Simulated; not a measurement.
Relative stability

Two relaxed structures of C$_{2}$H$_{2}$NSi (charge +1), closed shell (PBE0-D4/def2-TZVP; forces vanish, vibrations not checked).

A:

| atom | x (Å) | y (Å) | z (Å) |
| --- | --- | --- | --- |
| Si1 | 0.6075 | -0.0574 | -0.0757 |
| C2 | -0.9477 | 0.6351 | 0.1231 |
| C3 | 2.1312 | -1.2901 | -0.2751 |
| N4 | 1.0367 | -1.7752 | -0.1489 |
| H5 | -1.4058 | 1.1182 | -0.7436 |
| H6 | -1.1819 | 1.0931 | 1.0874 |

B:

| atom | x (Å) | y (Å) | z (Å) |
| --- | --- | --- | --- |
| Si1 | -0.8170 | 0.6922 | 0.1094 |
| C2 | 0.4817 | -0.5041 | -0.0654 |
| C3 | 1.8950 | -0.8254 | -0.2496 |
| N4 | 0.9343 | -1.7379 | -0.1304 |
| H5 | -1.4158 | 1.1953 | -1.1351 |
| H6 | -1.0782 | 1.1800 | 1.4712 |

Program: an electronic-structure code. Basis: def2-TZVPP. Cores are frozen in the correlated methods. B3LYP uses VWN-RPA correlation.

(1) Which structure is lower at CCSD(T), and by how much? (An estimate is asked for; the value comes from the calculation.)

No T1 diagnostic of these runs exceeds 0.027. The T1 diagnostic is large here, which may signal multireference character or strong orbital relaxation, so CCSD(T) is less sure. The restricted Hartree–Fock reference is unstable towards an unrestricted one at one or more of these structures. A large double-excitation amplitude points to some diradical character; no triplet was computed.

## Answers

(1) By the calculation: A, by 1.333 eV (electronic energy, against the other). By their contacts, A is C₂H₂NSi ([CH2][Si]1[C][N]1), total charge +1 and B is C₂H₂NSi ([SiH2][C]1[C][N]1), total charge +1.

All methods give the same order:

```
   method  E(B) − E(A) (eV)
   PBE-D4             1.149
r2SCAN-D4             1.173
  PBE0-D4             1.061
 B3LYP-D4             1.137
  wB97M-V             1.186
       HF             0.739
      MP2             1.247
     CCSD             1.241
  CCSD(T)             1.333
```

Labels in which every atom is bracketed show which atoms are joined, not bond orders.

For scale, one of the runs: CCSD(T)/def2-TZVPP, 163 basis functions, launched by `dft run in.yaml --threads 2 --pin off --events-out ev --progress --plain --max-ram 4352MiB`. Hardware: 2 CPU threads of an Arm Neoverse V2, shared host. Wall time 23 s; peak host memory 1.2 GiB.
